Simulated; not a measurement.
Isomers of C2H5BClF, relaxed with PBE0-D4/def2-TZVP; electronic energies, one conformer each and not always the lowest. Functionals use def2-TZVPP; CBS adds triple-zeta CCSD(T) − MP2 to the MP2 limit of def2-TZVPP and def2-QZVPP.

(1) Order them by energy at frozen-core CCSD(T)/CBS, lowest first. (An estimate is asked.)
A. `CB(Cl)CF`
B. `BC(C)(F)Cl`
C. `CCB(F)Cl`
D. `BC(F)CCl`
E. `CBC(F)Cl`
F. `BCC(F)Cl`
G. `CB(F)CCl`

(2) How do ωB97M-V, B2PLYP, B3LYP-D4, HF/CBS(def2) place them (kJ/mol, against `CCB(F)Cl`)? (Estimate.)

Answers

(1) C (0.0 kJ/mol), G (109.1 kJ/mol), A (186.2 kJ/mol), E (336.5 kJ/mol), B (361.8 kJ/mol), F (373.0 kJ/mol), D (401.6 kJ/mol).

(2) Computed: 
```
      isomer  ωB97M-V  B2PLYP  B3LYP-D4  HF/CBS(def2)
  `CBC(F)Cl`    331.2   335.1     326.3         348.8
  `CB(F)CCl`    108.7   109.0     105.4         110.8
`BC(C)(F)Cl`    355.4   361.5     353.0         387.8
  `BC(F)CCl`    399.8   402.7     395.2         395.1
  `CB(Cl)CF`    181.9   184.8     178.7         187.1
  `BCC(F)Cl`    370.6   374.2     368.3         369.5
```

B3LYP here is the variant with VWN-RPA as its local correlation; programs differ in this.

Wall times of runs on species here (10 atoms): PBE0-D4/def2-TZVPP single point (7 runs), 1.9 to 2.8 s each; PBE0-D4/def2-TZVP vibrational analysis (4 runs), 64 s to 2.3 min each. They ran on 4 threads of various Arm Neoverse and Intel Xeon processors (where recorded). Some hosts were shared, so the times are rough. The program was a development build.
